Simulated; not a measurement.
`B[CH2][AlH][GeH3]` + `NC(=O)S` → `BNC(=O)S` + `[CH3][AlH][GeH3]`  (ligand exchange at a B–C bond)

Calculated with an electronic-structure code (gas phase, PBE0-D4/def2-TZVP geometries, no zero-point term in ΔE). CCSD(T)/CBS is the MP2 limit (def2-TZVPP, def2-QZVPP) plus CCSD(T) − MP2 in def2-TZVPP, frozen cores. Functionals use def2-TZVPP. B3LYP here is the variant with VWN-RPA as its local correlation; programs differ in this. For Ge outer-core shells are correlated without core-valence functions, which leaves a few kJ/mol of doubt a bond. Scalar relativity is left out up to krypton. One conformer a species, not always the lowest.

`B[CH2][AlH][GeH3]`:

Z-matrix (Å, degrees):
```
C
Al 1 1.987
B 1 1.508 2 102.5
H 1 1.100 2 97.2 3 118.6
H 1 1.091 2 105.5 3 -125.6
Ge 2 2.473 1 119.6 3 -57.2
H 2 1.587 1 117.8 3 125.9
H 3 1.201 1 120.6 2 79.2
H 3 1.200 1 120.9 2 -95.1
H 6 1.541 2 112.1 1 -33.5
H 6 1.541 2 113.6 1 -155.3
H 6 1.543 2 110.3 1 84.9
```

`NC(=O)S`:

Cartesian coordinates in Å:
```
N -0.036 0.114 0.901
C 0.480 -0.440 -0.225
O 1.348 -1.271 -0.235
S -0.177 0.152 -1.786
H -0.902 0.620 0.889
H 0.253 -0.305 1.770
H -0.967 1.130 -1.314
```

`BNC(=O)S`:

Z-matrix (Å, degrees):
```
B
N 1 1.411
H 1 1.193 2 116.8
H 1 1.187 2 119.5 3 -180.0
C 2 1.392 1 125.6 3 180.0
H 2 1.010 1 119.8 3 0.1
S 5 1.790 2 111.3 1 -179.6
O 5 1.194 2 125.0 1 0.4
H 7 1.340 5 93.2 2 -179.9
```

`[CH3][AlH][GeH3]`:

Cartesian coordinates in Å:
```
C 1.564 -0.014 1.151
Al 0.640 0.358 -0.527
Ge -1.773 -0.168 -0.781
H 1.541 -1.088 1.368
H 2.608 0.306 1.146
H 1.059 0.475 1.990
H 1.406 0.997 -1.767
H -2.604 1.085 -1.131
H -2.417 -0.780 0.480
H -2.024 -1.171 -1.928
```

```csv
level,ΔE (kJ/mol),difference from CCSD(T)/CBS
PBE-D4,-79.8,5.6
r2SCAN-D4,-82.6,2.8
B2PLYP,-89.9,-4.5
r2SCAN,-82.9,2.5
B3LYP,-89.7,-4.3
HF/def2-TZVPP,-95.6,-10.2
MP2/def2-TZVPP,-87.1,-1.7
HF/def2-QZVPP,-95.2,-9.8
MP2/def2-QZVPP,-85.4,0.0
CCSD/CBS(def2),-86.0,-0.6
CCSD(T)/CBS,-85.4,0
```

Largest T1 diagnostic among the species: 0.016.

In def2-TZVPP, CCSD(T) changes the Hartree–Fock value by +7.3 kJ/mol (the triples alone add +0.6 kJ/mol) and MP2 changes it by +8.5 kJ/mol.

CCSD(T)/CBS has its own doubt, a few kJ/mol and more with outer-core shells, so smaller differences from it don't rank the levels.

Wall-clock times of runs on species here (7 to 12 atoms): PBE-D4/def2-TZVPP single point (4 runs), 1.8 to 2.9 s each on 2 to 4 threads; PBE0-D4/def2-TZVPP single point (4 runs), 2.1 to 3.7 s each on 2 to 4 threads; r2SCAN-D4/def2-TZVPP single point (4 runs), 3.2 to 6 s each on 2 to 4 threads; PBE0-D4/def2-TZVP relaxation (4 runs), 15 to 32 s each on 2 to 4 threads; CCSD(T)/def2-TZVPP single point (4 runs), 36 s to 3.1 min each on 2 to 4 threads; PBE0-D4/def2-TZVP vibrational analysis (3 runs), 62 s to 2 min each on 2 threads. They ran on various Arm Neoverse and Intel Xeon processors (where recorded). Some hosts were shared with other jobs. The program was a development build.
